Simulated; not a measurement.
One change: `BCC(F)Br` becomes `N#CC(F)Br`.

PBE0-D4/def2-TZVP geometries, multiplicity 1. Each molecule was computed in one conformer, which needn't be the lowest.

Scalar relativity is left out up to krypton. Spin–orbit coupling is left out; it splits and shifts lone-pair levels of the heavy atoms by tenths of an eV.

```
                                          property  `BCC(F)Br`
size of the dipole moment (ωB97M-V/def2-TZVPP) / D        2.03
                 HOMO energy (PBE/def2-TZVPP) / eV       -6.81
               LUMO energy (B3LYP/def2-TZVPP) / eV       -2.05
    size of the dipole moment (PBE/def2-TZVPP) / D        1.93
  size of the dipole moment (B3LYP/def2-TZVPP) / D        2.06
             HOMO energy (ωB97M-V/def2-TZVPP) / eV      -10.40
```

Q: What does the change do to each property? (Best estimate.)

A: the program gave:
```csv
property,`N#CC(F)Br`,shift
size of the dipole moment (ωB97M-V/def2-TZVPP) / D,2.60,0.57
HOMO energy (PBE/def2-TZVPP) / eV,-7.71,-0.90
LUMO energy (B3LYP/def2-TZVPP) / eV,-1.92,0.13
size of the dipole moment (PBE/def2-TZVPP) / D,2.53,0.60
size of the dipole moment (B3LYP/def2-TZVPP) / D,2.60,0.54
HOMO energy (ωB97M-V/def2-TZVPP) / eV,-11.35,-0.95
```

With PBE0 the HOMO falls by 0.95 eV and the LUMO rises by 0.16 eV, so the gap widens by about 1.11 eV. PBE moves the HOMO by -0.90 eV and ωB97M-V by -0.95 eV. Dipoles are sizes alone; their direction can turn.

B3LYP here is the variant with VWN-RPA as its local correlation; programs differ in this.

Positive LUMOs are unbound, so they and the gaps depend on the basis.

Wall times of runs on species here (6 to 10 atoms): PBE0-D4/def2-TZVPP single point (2 runs), 2.7 to 3.7 s each on 2 to 4 threads; B97M-V/def2-TZVPP single point, 11 s on 2 threads; wB97M-V/def2-TZVPP single point (2 runs), 11 to 14 s each on 2 to 4 threads; PBE0-D4/def2-TZVP relaxation (2 runs), 37 to 47 s each on 2 to 4 threads; PBE0-D4/def2-TZVP vibrational analysis, 2.1 min on 2 threads. They ran on Arm Neoverse V1 or Arm Neoverse V2. The hosts were shared, so the times are rough. The program was a development build.
